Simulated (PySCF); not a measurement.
C3H5O3 (SMILES [OH+]=C1OCCO1), charge +1, singlet, at a GFN2-xTB geometry.

The PySCF input:
```python
from pyscf import gto, scf, dft

mol = gto.M(
    atom='''
O     1.95748784   -0.27218951    0.25694050
C     0.71157370   -0.09779135    0.09291878
O    -0.11883146   -1.01392262    0.41561781
C    -1.45568286   -0.56035097    0.12812415
C    -1.22471823    0.85306571   -0.44647811
O     0.21108993    0.98360706   -0.39619007
H     2.54572447    0.46266413   -0.00759398
H    -2.02566280   -0.57340310    1.06081133
H    -1.90571494   -1.26033741   -0.58070798
H    -1.53967103    0.96714092   -1.48661242
H    -1.65968183    1.65443568    0.15576821
''',
    basis='def2-sv(p)',
    charge=1,
    verbose=4,
)

mf = dft.RKS(mol)
mf.xc = 'wb97x'
mf = mf.density_fit(auxbasis='def2-universal-jkfit')
mf.kernel()
```

What does this run give for the HOMO-LUMO gap, number of basis functions, Mulliken (on the basis functions themselves) charges in atom order, HOMO energy, nuclear repulsion energy, total energy?


```yaml
HOMO-LUMO gap: 13.75 eV
number_of_basis_functions: 94
Mulliken (on the basis functions themselves) charges in atom order: O1 -0.21, C2 0.45, O3 -0.19, C4 -0.06, C5 -0.05, O6 -0.23, H7 0.43, H8 0.21, H9 0.21, H10 0.21, H11 0.21
HOMO energy: -17.34 eV
nuclear_repulsion_energy: 258.8504 Eh
total_energy: -342.3692 Eh
```
